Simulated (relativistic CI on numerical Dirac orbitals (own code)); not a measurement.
**Calculated levels, Db V**

Calculated at this level of theory: Dirac-Coulomb-Breit CI, KLI orbitals optimised for each configuration, model QED, valence Slater integrals scaled by 0.85, P86 correlation energy added to each configuration (own radial code, finite nucleus).

CI space (outside the closed core [Xe] 4f14 5d10 6s2): 5f14 6p6 6d, 5f14 6p6 7s, 5f14 6p6 7p, 5f14 6p6 6f, 5f14 6p6 6g, 5f14 6p6 7d, 5f14 6p6 8s, 5f14 6p6 8p, 5f14 6p5 6d2, 5f13 6p6 6d2, 5f13 6p6 6d 7s, 5f14 6p6 9s, 5f14 6p6 8d, 5f14 6p6 7f, 5f14 6p6 9p, 5f13 6p6 6d 7p, 5f14 6p5 6d 6f, 5f14 6p5 6d 7s, 5f13 6p6 6d 8s, 5f13 6p6 6d 7d, 5f14 6p5 6d 6g, 5f13 6p6 6d 6f, 5f13 6p6 6d 8p. Double excitations out of closed p, d and f shells are left out; levels of such configurations are missing from the list, as are those of other unlisted configurations, and high levels can miss mixing partners.

The lowest level is 5f14 6p6 6d 2D_3/2, with 100 % of that term; Hund's rules for 5f14 6p6 6d give 2D with J = 3/2, in agreement.

```csv
No.,Configuration,Term,J,E (eV),%,Next component (%),Landé g,Lifetime (s)
1,5f14 6p6 6d,2D,3/2,0.0000,100,,0.799,
2,5f14 6p6 6d,2D,5/2,1.3701,100,,1.200,6.91e-02
3,5f14 6p6 7s,2S,1/2,2.4120,100,,2.002,3.36e-01
4,5f14 6p6 7p,2P°,1/2,9.5240,98,1 5f14 6p5 6d 7s 2P°,0.666,5.06e-10
5,5f14 6p6 7p,2P°,3/2,13.5886,99,,1.334,1.99e-10
6,5f14 6p6 8s,2S,1/2,22.1689,100,,2.002,2.87e-10
7,5f14 6p6 7d,2D,3/2,22.4229,100,,0.799,2.25e-10
8,5f13 6p6 6d2,4F°,7/2,22.4891,36,31 2F°,1.146,3.54e-08
9,5f13 6p6 6d2,4D°,5/2,22.5786,38,25 4F°,1.238,1.37e-07
10,5f13 6p6 6d2,4P°,3/2,22.6642,39,28 4D°,1.488,4.19e-07
11,5f14 6p6 7d,2D,5/2,22.9109,100,,1.200,3.36e-10
12,5f13 6p6 6d2,2I°,11/2,22.9567,42,31 4I°,0.985,
13,5f13 6p6 6d2,4H°,9/2,23.0410,27,25 2G°,1.031,
14,5f14 6p6 6f,2F°,5/2,23.1098,95,4 5f13 6p6 6d2 2F°,0.858,
15,5f14 6p6 6f,2F°,7/2,23.1965,96,3 5f13 6p6 6d2 2F°,1.143,
16,5f13 6p6 6d2,4F°,9/2,23.7480,76,13 4G°,1.280,
17,5f13 6p6 6d2,4P°,1/2,23.8926,34,28 2P°,1.403,
18,5f13 6p6 6d2,4P°,5/2,24.0459,36,18 2F°,1.236,8.27e-09
19,5f13 6p6 6d2,4D°,7/2,24.0486,46,20 2G°,1.211,1.09e-07
20,5f13 6p6 6d2,4I°,13/2,24.1290,65,22 2I°,1.115,5.21e-02
21,5f13 6p6 6d2,4S°,3/2,24.1382,25,21 2P°,1.283,2.39e-08
22,5f13 6p6 6d2,4H°,11/2,24.3228,51,25 4G°,1.137,
23,5f13 6p6 6d2,2G°,7/2,24.3725,26,24 2F°,1.049,4.41e-05
24,5f13 6p6 6d2,2H°,9/2,24.6783,32,22 2G°,1.047,
25,5f13 6p6 6d2,4I°,15/2,24.6995,55,45 2K°,1.139,8.70e-01
26,5f14 6p6 8p,2P°,1/2,24.7191,53,31 5f13 6p6 6d2 2P°,0.638,9.04e-10
27,5f13 6p6 6d2,2G°,7/2,24.8032,25,23 2F°,1.139,2.71e-08
28,5f13 6p6 6d2,2H°,11/2,24.8185,40,37 4G°,1.130,
29,5f13 6p6 6d2,2P°,3/2,24.8423,35,27 4F°,0.943,2.16e-09
30,5f13 6p6 6d2,2D°,5/2,24.9245,43,23 4F°,1.052,9.39e-10
```

Energies count from the lowest computed level; ° marks odd parity; lifetimes are radiative, by E1, M1, E2 decay to levels of this space only; some are left blank where a channel outside the calculation adds to the decay or the decay crosses a small, uncertain gap.

The mean weight of the leading LS term, summed over parents, in these 30 levels is 60 %, and that of the leading jj configuration (from the same eigenvectors) 90 %, so jj coupling describes them better and the LS labels are nominal.

At this charge configurations can still be misplaced by up to about 7 % of their energy. Levels and lines within the n = 5 or 6 shells can be off by up to 10 % or somewhat more, and those that change n by about 2 %, since core polarisation is missing. Levels that differ in their count of f electrons can be misplaced by several ten thousand cm⁻¹, since the correlation energy of f electrons is missing or only estimated; rates across such gaps can be off by orders of magnitude.

LS names give the leading component of a level, which can be under half, so a name can repeat, a term be missing and a line seem to break the LS rules.

The run behind this took 2.9 s of wall time on one thread of Intel Xeon 6975P-C (Granite Rapids). The host was shared with other jobs, which can slow a run.
